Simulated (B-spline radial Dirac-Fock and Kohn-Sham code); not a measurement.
Model: Dirac-Fock energy differences between relaxed states, corrected for Breit and QED terms. Program: a radial B-spline solver. Free atoms and ions in their tabulated ground configurations, energies from the vacuum level.

Question: Order these levels by binding energy, lowest first.
A. W⁴⁺ 2p1/2
B. Ac³⁺ 2p3/2
C. Rh⁺ 1s
D. Pt²⁺ 2p1/2
E. Fm⁺ 2p3/2
F. Lu⁺ 2s

Answer: F (10895.0 eV), A (11598.3 eV), D (13304.2 eV), B (15901.1 eV), E (20877.7 eV), C (23236.6 eV).

Question: Order these levels by binding energy, lowest first.
A. At⁶⁺ 4p3/2
B. Ce⁶⁺ 3d3/2
C. No³⁺ 4d5/2
D. Fr²⁺ 4d5/2
E. Fr⁺ 4p3/2
F. Cs²⁺ 3s

Answer: D (595.9 eV), A (839.3 eV), E (853.6 eV), B (995.9 eV), C (1113.3 eV), F (1244.9 eV).

Question: Order these levels by binding energy, lowest first.
A. W 4s
B. Ta⁶⁺ 4s
C. Hg⁶⁺ 4p3/2
D. Sn⁺ 3d5/2
E. U²⁺ 4d5/2
F. Hf⁵⁺ 4p3/2

Answer: F (463.9 eV), D (502.1 eV), A (609.5 eV), B (669.6 eV), C (681.3 eV), E (757.4 eV).

Values without a named source are computed, but for edge energies of neutral atoms, which are taken from tables.
